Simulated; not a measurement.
Reaction (formal exchange of groups at the Si–F bond): `F[SiH2]CS` + `[SbH3]` → `SC[SiH2][SbH2]` + H–F

Gas-phase electronic energies from the program, PBE0-D4/def2-TZVP geometries. CCSD(T)/CBS is the MP2 limit (def2-TZVPP, def2-QZVPP) plus CCSD(T) − MP2 in def2-TZVPP, frozen cores. This one scheme is used for every species. Functionals use def2-TZVPP. def2 core potentials past Kr. For Sb outer-core shells are correlated without core-valence functions, which leaves a few kJ/mol of doubt a bond. Each species was taken in one conformer, which may not be the lowest.

Q: Is it downhill or uphill in electronic energy at CCSD(T)/CBS, and by how much? (Best estimate.)

A: Computed: Uphill: ΔE = +92.2 kJ/mol.

Q: What do these levels give: r2SCAN-D4, B2PLYP, r2SCAN, CCSD/def2-TZVPP, CCSD(T)/def2-TZVPP, MP2/CBS(def2)? (Best estimate.)

A: The calculation gave: r2SCAN-D4 101.5, B2PLYP 108.2, r2SCAN 103.4, CCSD/def2-TZVPP 105.1, CCSD(T)/def2-TZVPP 99.7, MP2/CBS(def2) 85.4 kJ/mol.

Largest T1 diagnostic among the species: 0.014.

In def2-TZVPP, CCSD(T) changes the Hartree–Fock value by −32.4 kJ/mol (the triples alone add −5.3 kJ/mol) and MP2 changes it by −39.2 kJ/mol. The D4 term adds −10.8 kJ/mol with B3LYP and −6.2 kJ/mol with PBE0; it sums over pairs of atoms, weighted by their polarisabilities, and B3LYP, whose exchange is more repulsive, gets the larger term.

B3LYP here is the variant with VWN-RPA as its local correlation; programs differ in this.

Wall times of runs on species here (2 to 11 atoms): PBE0-D4/def2-TZVPP single point (4 runs), 0.15 to 4.1 s each; CCSD(T)/def2-TZVPP single point (4 runs), 0.25 s to 4.2 min each. They ran on 2 to 4 threads of AMD EPYC 7B13 or Arm Neoverse V1 (where recorded). Some hosts were shared with other jobs. The program was a development build.
